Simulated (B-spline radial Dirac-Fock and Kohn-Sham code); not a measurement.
X-ray lines that fill the 3p3/2 vacancy in Ac³⁺

System: the Ac³⁺ ion, [Xe] 4f14 5d10 6s2 6p6, inside a Watson sphere of charge -3 and radius 2 Å (a model of the Madelung potential; inside it an electron's potential energy is raised by 21.6 eV).

Model: one-electron (LDA, Dirac) transition rates at Dirac-Fock energies. Program: a B-spline atomic structure program.

```
      line  multipole  energy (eV)  width (meV)  share (%)
     M3-M4         E1        550.9        0.151      0.133
     M3-M5         E1        701.4         2.97       2.62
     M3-N1         E1       2646.5         17.1       15.1
     M3-N2         E2       2801.4       0.0554     0.0489
     M3-N3         E2       2992.7       0.0466     0.0411
     M3-N4         E1       3241.8         8.40       7.41
Mγ (M3-N5)         E1       3277.3         63.7       56.2
     M3-N6         E2       3606.0        0.141      0.124
     M3-N7         E2       3614.6        0.835      0.737
     M3-O1         E1       3644.1         4.22       3.73
     M3-O4         E1       3838.6         1.70       1.50
     M3-O5         E1       3844.8         13.1       11.6
     M3-P1         E1       3882.9        0.880      0.777
```

The listed lines hold 100.0 % of the radiative rate. The radiative width is 0.113 eV in the length form and 0.113 eV in the velocity form; the two differ because the transition energies are not eigenvalue differences of the potential that gave the orbitals.

Values without a named source are computed, but for edge energies of neutral atoms, which are taken from tables.
